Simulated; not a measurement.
Reactions of C$_{3}$H$_{10}$SSi (`CCC[SiH2]S`).

Calculated with an electronic-structure code (gas phase, PBE0-D4/def2-TZVP geometries, no zero-point term in ΔE). CCSD(T)/CBS adds triple-zeta CCSD(T) − MP2 to the extrapolated MP2 energy (def2 sets, frozen cores). This one scheme is used for every species. Functionals use def2-TZVPP. B3LYP here is the variant with VWN-RPA as its local correlation; programs differ in this. def2 core potentials past Kr. For Se, Te outer-core shells are correlated without core-valence functions, which leaves a few kJ/mol of doubt a bond. Scalar relativity is left out up to krypton. One conformer a species, not always the lowest.

```
                                             reaction  CCSD(T)/CBS(def2) (eV)
              `CCC[SiH2]S` + H₂S → `SC[SiH2]S` + `CC`                    0.09
             `CCC[SiH2]S` + HCl → `S[SiH2]CCl` + `CC`                       ?
     `CCC[SiH2]S` + `C[SeH]` → `C[Se][SiH2]S` + `CCC`                   -0.77
              `CCC[SiH2]S` + NH₃ → `N[SiH2]S` + `CCC`                       ?
          `CCC[SiH2]S` + `OCO` → `OCO[SiH2]S` + `CCC`                       ?
              `CCC[SiH2]S` + NH₃ → `CCCN` + `[SiH3]S`                    0.79
      `CCC[SiH2]S` + `CC#CO` → `CC#COC` + `CC[SiH2]S`                    0.46
`CCC[SiH2]S` + `O[SiH2]O` → `O[SiH2]O[SiH2]S` + `CCC`                   -1.25
         `CCC[SiH2]S` + H₂Te → `S[SiH2][TeH]` + `CCC`                   -0.68
  `CCC[SiH2]S` + `CCC(C)O` → `CCCCC(O)CC` + `[SiH3]S`                    0.43
```

Task: Fill in the missing values. (Best estimate.)

Result: the program gave: `CCC[SiH2]S` + HCl → `S[SiH2]CCl` + `CC`: +0.29 eV; `CCC[SiH2]S` + NH₃ → `N[SiH2]S` + `CCC`: -0.56 eV; `CCC[SiH2]S` + `OCO` → `OCO[SiH2]S` + `CCC`: -1.04 eV.

Largest T1 diagnostic: 0.012, for `CC#CO`.

Wall-clock times of runs on species here (2 to 24 atoms): PBE0-D4/def2-TZVPP single point (24 runs), 0.2 to 4.7 s each on 2 to 4 threads, plus one NVIDIA H100 GPU for 2 of the runs; PBE0-D4/def2-TZVP vibrational analysis (18 runs), 1.5 s to 5.7 min each on 2 to 4 threads. They ran on various AMD EPYC, Arm Neoverse and Intel Xeon processors (where recorded). Some hosts and some GPUs were shared, and the program was a development build.
